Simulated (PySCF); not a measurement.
C₂H₁₀N₂Si.
Geometry (PBE0-D3(BJ)/def2-SVP, Å), atoms numbered from 1 in this order:
```
atom  x, y, z in Å
C1    -2.258   -0.445   -0.380
C2    -1.236    0.644   -0.084
N3     0.073    0.411   -0.650
Si4    1.394   -0.386    0.124
N5     2.857    0.254   -0.527
H6    -3.240   -0.205    0.059
H7    -1.929   -1.414    0.027
H8    -2.397   -0.572   -1.466
H9    -1.122    0.752    1.008
H10   -1.626    1.617   -0.439
H11    0.098    0.467   -1.663
H12    1.118   -0.176    1.586
H13    1.543   -1.866   -0.088
H14    3.689   -0.321   -0.570
H15    3.084    1.238   -0.441
```

Computed with PySCF 2.14.0, PBE0-D3(BJ)/def2-SVP geometry optimisation, gas phase.

Masses are those of the commonest isotopes; rigid-rotor values at the optimised geometry. The values belong to one conformer with, in the numbering `[CH3:1][CH2:2][NH:3][SiH2:4][NH2:5]`, C1–C2–N3–Si4 -92°, C2–N3–Si4–N5 -151°, N3–Si4–N5–H -151° and 61°.

Question: Give the principal moments of inertia and the rotational constants in cm⁻¹.

Answer: Ia = 42.33, Ib = 297.55, Ic = 312.54 u·Å²; 505379 MHz·u·Å²/I gives 11940, 1698 and 1617 MHz, that is A = 0.39828, B = 0.05666, C = 0.05394 cm⁻¹.

Question: Classify the top.

Answer: A near-prolate asymmetric top: κ = (2 × 1698 − 11940 − 1617)/(11940 − 1617) = -0.98.

Question: Is it planar, by Δ = Ic − Ia − Ib?

Answer: Not planar: Δ = Ic − Ia − Ib = -27.34 u·Å². For a rigid frame Δ = −2 Σ m c², so Σ m c² = 13.67 u·Å² lies off the ab plane: 8.83 from hydrogen and 4.84 from heavier atoms. The atom farthest from that plane is 1.55 Å away.

Question: Give the other two planar moments, Paa and Pbb, and the rms extents of the mass along the axes.

Answer: Paa = Σ m a² = (Ib + Ic − Ia)/2 = 283.88 and Pbb = Σ m b² = (Ia + Ic − Ib)/2 = 28.66 u·Å². With the mass M = 90.06 u, the rms extents √(P/M) along a, b and c are 1.78, 0.56, 0.39 Å.

Question: Predict some low-J microwave lines.

Answer: The dipole components are |μa| = 0.43 D, |μb| = 0.94 D, |μc| = 0.21 D. Intensities carry the squares of the components, which stand as 0.21 : 1.00 : 0.05 (a : b : c). Some lines, for components of 0.1 D or more:

```json
{"type": "a", "branch": "R", "J(Ka,Kc)": "1(0,1) ← 0(0,0)", "MHz": "3316", "lower level (cm⁻¹)": "0.000"}
{"type": "a", "branch": "R", "J(Ka,Kc)": "2(0,2) ← 1(0,1)", "MHz": "6631", "lower level (cm⁻¹)": "0.111"}
{"type": "a", "branch": "R", "J(Ka,Kc)": "2(1,1) ← 1(1,0)", "MHz": "6712", "lower level (cm⁻¹)": "0.455"}
{"type": "c", "branch": "Q", "J(Ka,Kc)": "2(1,2) ← 2(0,2)", "MHz": "10161", "lower level (cm⁻¹)": "0.332"}
{"type": "c", "branch": "Q", "J(Ka,Kc)": "1(1,1) ← 1(0,1)", "MHz": "10242", "lower level (cm⁻¹)": "0.111"}
{"type": "b", "branch": "Q", "J(Ka,Kc)": "2(1,1) ← 2(0,2)", "MHz": "10405", "lower level (cm⁻¹)": "0.332"}
{"type": "b", "branch": "R", "J(Ka,Kc)": "1(1,1) ← 0(0,0)", "MHz": "13557", "lower level (cm⁻¹)": "0.000"}
{"type": "c", "branch": "R", "J(Ka,Kc)": "1(1,0) ← 0(0,0)", "MHz": "13638", "lower level (cm⁻¹)": "0.000"}
{"type": "b", "branch": "R", "J(Ka,Kc)": "2(1,2) ← 1(0,1)", "MHz": "16791", "lower level (cm⁻¹)": "0.111"}
{"type": "b", "branch": "Q", "J(Ka,Kc)": "2(2,1) ← 2(1,2)", "MHz": "30969", "lower level (cm⁻¹)": "0.671"}
{"type": "b", "branch": "R", "J(Ka,Kc)": "2(2,1) ← 1(1,0)", "MHz": "37437", "lower level (cm⁻¹)": "0.455"}
{"type": "b", "branch": "R", "J(Ka,Kc)": "2(2,0) ← 1(1,1)", "MHz": "37519", "lower level (cm⁻¹)": "0.452"}
```

Question: Estimate the classical rotational partition function at 10 K, 50 K and 500 K.

Answer: Point group C1, symmetry number σ = 1; q = (√π/σ)·√((kT/h)³/(ABC)), k/h = 20836.6 MHz/K: 931 at 10 K, 10400 at 50 K, 329000 at 500 K.

No frequency check. No vibrational averaging or centrifugal distortion is included, and the geometry carries the error of its method. A rigid rotor knows nothing of inversion at nitrogen or internal rotation, which can split or shift real lines. Quadrupole hyperfine structure (14N) is left out.

Run time: the PBE0-D3(BJ)/def2-SVP geometry optimisation behind this (15 atoms in its input) took 52 s on one thread of Arm Neoverse V1, with a peak memory of 0.52 GiB. The host was shared, so the time is rough.
